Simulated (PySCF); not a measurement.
## Finite-field polarisability of Ne+ (neon, charge +1)

[He] 2s2 2p5, 2P determinant. All numbers are calculated (PySCF 2.14, the spin-free X2C one-electron Hamiltonian (Gaussian nucleus), in aug-cc-pCVTZ-DK (7s6p4d2f, 59 functions)). Frozen: 1s2. Energy changes in a uniform field (μhartree):

| axis | F (au) | HF | MP2 | CCSD | CCSD(T) |
| --- | --- | --- | --- | --- | --- |
| x | 0.012 | -93.838 | -97.596 | -97.287 | -97.639 |
| x | 0.024 | -375.373 | -390.411 | -389.175 | -390.585 |
| y | 0.013 | -102.006 | -107.643 | -107.407 | -107.956 |
| y | 0.026 | -408.104 | -430.674 | -429.728 | -431.925 |

By symmetry the remaining axis equals y.

Question: Derive α along x at CCSD(T) from the two fields.

Answer: With ΔE = −αF²/2 − γF⁴/24, α = −(16 ΔE(F) − ΔE(2F))/(6F²) = 1.356 bohr³.

Question: And the mean polarisability at each level?

Answer: The components xx, yy, zz at CCSD(T) are 1.356, 1.277, 1.277, the third axis being equal by symmetry to one of the two computed. Means: HF 1.239, MP2 1.301, CCSD 1.298, CCSD(T) 1.304 bohr³.
